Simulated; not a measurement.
Reactions of `[SiH3][O][AlH][SiH3]`.

Gas-phase electronic energies from the program, PBE0-D4/def2-TZVP geometries. CBS: MP2 limit from def2 TZ/QZ plus the TZ coupled-cluster correction, frozen cores. This one scheme is used for every species. Functionals use def2-TZVPP. Each species was taken in one conformer, which may not be the lowest. Close contacts that the SMILES don't draw, and that count in the energies: H···Al 2.01 Å in `[AlH2][S][AlH][SiH3]`; Al···F 1.96 Å in `FC[S][AlH][F]`.

```tsv
reaction	MP2/CBS(def2) (kJ/mol)	HF/CBS(def2) (kJ/mol)	PBE0-D4 (kJ/mol)	PBE-D4 (kJ/mol)
`[SiH3][O][AlH][SiH3]` + `CN[SiH2]Cl` → `CN([SiH3])[SiH2]Cl` + `[AlH2][O][SiH3]`	-57	-53	-30	-24
`[SiH3][O][AlH][SiH3]` + `C=CN[SiH2]Cl` → `C=CN([SiH3])[SiH2]Cl` + `[AlH2][O][SiH3]`	-45	-30	-15	-8
`[SiH3][O][AlH][SiH3]` + `[AlH2][SH]` → `[AlH2][S][AlH][SiH3]` + `O[SiH3]`	27	73	17	16
`[SiH3][O][AlH][SiH3]` + NH₃ → `[NH2][AlH][SiH3]` + `O[SiH3]`	65	75	61	57
`[SiH3][O][AlH][SiH3]` + `FC[S][AlH][F]` → `[F][AlH][S][SiH3]` + `F[CH2][AlH][O][SiH3]`	-73	-74	-60	-56
`[SiH3][O][AlH][SiH3]` + H₂O → `[OH][AlH][SiH3]` + `O[SiH3]`	25	28	23	19
`[SiH3][O][AlH][SiH3]` + `O[SiH3]` → `[SiH3][O][AlH][O][SiH3]` + SiH₄	-173	-188	-147	-139
`[SiH3][O][AlH][SiH3]` + `CBOCO` → `OCOB[SiH3]` + `[CH3][AlH][O][SiH3]`	33	45	41	39
`[SiH3][O][AlH][SiH3]` → `[OH][AlH][SiH3]` + `[SiH2]`	364	350	347	332
`[SiH3][O][AlH][SiH3]` + `[CH3][Al]([OH])[OH]` → `[CH3][Al]([OH])[O][SiH3]` + `[AlH2][O][SiH3]`	-114	-139	-87	-77
```

Give the CCSD(T)/CBS values in the same order. (Estimate.)

The program gave: -46, -32, 31, 65, -63, 26, -164, 35, 343, -105 kJ/mol.

Largest T1 diagnostic: 0.014, for `OCOB[SiH3]`.

Wall-clock times of runs on species here (3 to 14 atoms): PBE-D4/def2-TZVPP single point (24 runs), 0.25 to 6 s each on 2 to 4 threads, plus one NVIDIA H100 GPU for one of the runs; PBE0-D4/def2-TZVP vibrational analysis (21 runs), 0.8 s to 4.4 min each on 2 to 4 threads. They ran on various AMD EPYC, Arm Neoverse and Intel Xeon processors (where recorded). Some hosts and some GPUs were shared with other jobs. The program was a development build.
